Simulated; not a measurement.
Born–Oppenheimer molecular dynamics of H5InO3 (9 atoms, charge 0, multiplicity 1). It starts at the highest image of a converged band. Of that band: The profile has 2 maxima (images 1, 5) with wells between them (image 4): this band takes more than one step, which may be the mechanism or a detour left from its start path. A structure lower than the first end lies on the path between it and the top, so the climb from that side starts below the end, which may itself be a saddle point or a shallow side well. Neighbouring images differ by up to 1.3 eV, so the band resolves the path poorly. A vibrational analysis at the climbing image gives one clearly imaginary mode, 1168i cm⁻¹: a first-order saddle point.

Theory: RKS B3LYP-D4/def2-SVP.

```json
{
 "ensemble": "NVE (velocity Verlet)",
 "time step": "0.5 fs",
 "steps asked": "200",
 "starting velocities drawn for": "300 K",
 "seed": "10242"
}
```

First frame:

```xyz
9
Properties=species:S:1:pos:R:3
In -0.121 0.025 -0.035
O 0.080 0.088 2.106
H -0.685 -0.162 2.648
O 1.437 -0.634 -1.103
H 2.271 -0.496 -0.630
O -2.037 -0.195 -0.560
H -2.123 -0.496 -1.476
H 0.135 1.924 0.837
H 0.087 1.316 1.612
```

(1) What does the run give?

(2) What happens to the structure?

(3) How do temperature and energy run in time?

Answers

(1) The run went to its last step.

```
steps done                                               : 200
time covered                                             : 100 fs
mean temperature over the second half                    : 736 K
spread of the potential energy over the second half      : 5.3 meV per atom
mean potential energy of the second half above the start : -43.7 meV per atom
```

The conserved energy stayed within 0.39 meV per atom of its start (net change 0.12 meV per atom), so the integration is sound. The kinetic energy rose, since the run started high on the potential surface and went downhill. It ends in pieces (H2 + H3InO3), so much of that is their flight and rotation, not heat. A run of 0.1 ps of so small a system gives no equilibrium averages. The orbitals stay closed-shell, which can raise the energy where a bond breaks towards radicals; this wasn't checked here.

(2) Between its relaxed ends the band would form In1–H8, O2–H9 and break H8–H9. These pairs go: In1–H8 2.11 → 7.36 Å, O2–H9 1.32 → 7.76 Å, H8–H9 0.99 → 0.73 Å. In the last frame they stand as before the step (other bonds may differ from the relaxed reactants and products). Also parted: In1–H9 2.10 → 7.57 Å. It ends as H2 + H3InO3. Pairs count as bonded within 1.25 times the sum of covalent radii (0.12 Å more for H–H). The details hang on the random start.

(3) 
```
time (fs)  T (K)  potential energy less start (eV)  conserved less start (meV/atom)
      0.0    300                             0.000                             0.00
      3.0    205                             0.088                             0.24
      6.0    199                             0.094                             0.30
      9.0    359                            -0.053                             0.02
     12.0    445                            -0.130                             0.18
     15.0    543                            -0.217                             0.34
     18.0    779                            -0.433                             0.00
     21.0    837                            -0.485                             0.08
     24.0    790                            -0.440                             0.35
     27.0    863                            -0.508                             0.10
     30.0    854                            -0.501                             0.03
     33.0    742                            -0.397                             0.29
     36.0    760                            -0.415                             0.16
     39.0    778                            -0.432                             0.09
     42.0    710                            -0.368                             0.34
     45.0    774                            -0.427                             0.18
     48.0    857                            -0.504                            -0.02
     51.0    783                            -0.435                             0.30
     54.0    774                            -0.426                             0.33
     57.0    844                            -0.491                             0.04
     60.0    769                            -0.423                             0.17
     63.0    701                            -0.360                             0.29
     66.0    740                            -0.397                             0.10
     69.0    697                            -0.357                             0.21
     72.0    658                            -0.321                             0.34
     75.0    759                            -0.415                             0.05
     78.0    765                            -0.420                             0.09
     81.0    692                            -0.351                             0.37
     84.0    751                            -0.406                             0.15
     87.0    768                            -0.423                             0.02
     90.0    668                            -0.331                             0.27
     93.0    685                            -0.347                             0.18
     96.0    735                            -0.393                             0.05
     99.0    691                            -0.351                             0.27
```

Run time: 8 min on 2 threads of Arm Neoverse V1, on a shared host, peak memory 0.2 GiB.
